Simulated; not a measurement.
**Four-centre ligand exchange**

Start structure (AlNH4Cl2, singlet), relaxed at PBE0-D4/def2-TZVP:

```xyz
8
angstrom
Al -0.7603 0.2651 0.6233
H -0.7304 1.8216 0.8771
Cl -2.3347 -0.4961 -0.5955
Cl -0.1859 -0.9998 2.2399
H 1.3156 0.7515 -0.8638
N 0.7999 -0.0889 -0.6220
H 0.4551 -0.5113 -1.4797
H 1.4407 -0.7419 -0.1794
```

The step: AlHCl₂ ([Cl][AlH][Cl]) + NH₃ → AlNH₂Cl₂ ([NH2][Al]([Cl])[Cl]) + H₂; bonds formed: H2–H5; dative contacts that become bonds: Al1–N6; bonds broken: Al1–H2, H5–N6. Basis: def2-TZVPP and def2-QZVPP; cores frozen in the correlated methods. Extrapolation: Hartree–Fock as exp(−7.88 √X), correlation as X^−2.97. Energies below are by CCSD(T) at an estimated basis limit (MP2 extrapolated from triple and quadruple zeta, plus CCSD(T) − MP2 in triple zeta).

Task: What are the electronic barrier and the energy of the step, from the start structure to the end structure? (An estimate is asked for; the value comes from the calculation.)

Result: By the calculation: Barrier 154.7 kJ/mol; step energy 67.2 kJ/mol (uphill); reverse barrier, their difference, 87.5 kJ/mol. Barrier and step energy count from the start structure, the reverse barrier from the end structure.

The saddle point: One imaginary mode of 1229i cm⁻¹.
```csv
pair,start (Å),saddle (Å),end (Å)
Al1–N6,2.03,1.86,1.75
H2–H5,2.89,1.00,0.75
Al1–H2,1.58,1.78,2.46
H5–N6,1.02,1.42,2.85
```

Zero-point energy (harmonic, PBE0-D4): ZPE is 129.3 kJ/mol at the start and 115.3 kJ/mol at the saddle, so the barrier goes from 154.7 to 140.7 kJ/mol.

No T1 diagnostic of these runs exceeds 0.010. The start structure is not quite a true minimum (one mode of 75i cm⁻¹).

The step is the kind of exchange with an N–H group that builds nitride films in atomic layer and chemical vapour deposition.

Labels in which every atom is bracketed show which atoms are joined, not bond orders.

For scale, one of the runs: CCSD(T)/def2-TZVPP, 213 basis functions, launched by `dft run in.yaml --threads 4 --pin off --events-out ev --progress --plain --max-ram 9574MiB`. Time: 51 s of wall clock on 4 CPU threads of an Arm Neoverse V1; the host was shared. Peak host memory: 2.7 GiB.
